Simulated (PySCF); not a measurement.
## ¹⁹F chemical shifts

All values are calculated (PySCF): geometry: GFN2-xTB, PBE0/pcSseg-1 with gauge-including orbitals. In vacuum, no relativistic terms, one computed conformer, one averaged value for each set of equivalent atoms.

Shieldings were converted by a linear fit to measured shifts: ¹⁹F (scatter 6.0 ppm rms, 7.0 ppm with the 5 outliers that the fit left out vs CFCl3, solution or neat liquid, with a term for F on sp3 carbon). A few per cent of atoms miss by over 2 rms, more outside the fitted compound classes.

(1) Give the ¹⁹F shifts of `C/C(=C\CF)C[C@@H](F)C(F)(F)F`, `C[C@]([SiH3])(C(=S)CF)C1CC1`.

(2) Match the shifts 19.8, 8.8, -104.4, -169.6, -185.6, -268.0 ppm to `CCOC(=O)c1ccc(F)cc1`, `C=CC[C@](C)([SiH3])C(=S)CF`, `CC[SiH](CC)CF`, `Cc1oc(C(=O)F)cc1C1CC1`, `O=Cc1csc(C(=O)F)c1`, `CCCS[SiH2]C1=CC[C@@H]1F`.

## Answers

(1) 
| compound | environment | δ (ppm) |
| --- | --- | --- |
| [CH3:1]/[C:2](=[CH:3]\[CH2:4][F:5])[CH2:6][C@@H:7]([F:8])[C:9]([F:10])([F:11])[F:12] | F10/11/12: fluorine of a CF3 group (×3) | -81.6 |
| [CH3:1]/[C:2](=[CH:3]\[CH2:4][F:5])[CH2:6][C@@H:7]([F:8])[C:9]([F:10])([F:11])[F:12] | F8: fluorine on an sp3 carbon | -200.6 |
| [CH3:1]/[C:2](=[CH:3]\[CH2:4][F:5])[CH2:6][C@@H:7]([F:8])[C:9]([F:10])([F:11])[F:12] | F5: fluorine on an sp3 carbon | -228.6 |
| C[C@]([SiH3])(C(=S)CF)C1CC1 | fluorine on an sp3 carbon | -184.5 |

(2) 19.8: O=Cc1csc(C(=O)F)c1 (fluorine bonded to C); 8.8: Cc1oc(C(=O)F)cc1C1CC1 (fluorine bonded to C); -104.4: CCOC(=O)c1ccc(F)cc1 (aryl fluorine); -169.6: CCCS[SiH2]C1=CC[C@@H]1F (fluorine on an sp3 carbon); -185.6: C=CC[C@](C)([SiH3])C(=S)CF (fluorine on an sp3 carbon); -268.0: CC[SiH](CC)CF (fluorine on an sp3 carbon).

Time and hardware: 8 timed runs behind this (PBE0/pcSseg-1 NMR shielding; inputs of 13 to 23 atoms) needed 29 to 84 s of wall time each (median 56 s), on one thread of various Arm Neoverse and Intel Xeon processors (where recorded). Some hosts were shared with other jobs, which can slow a run.
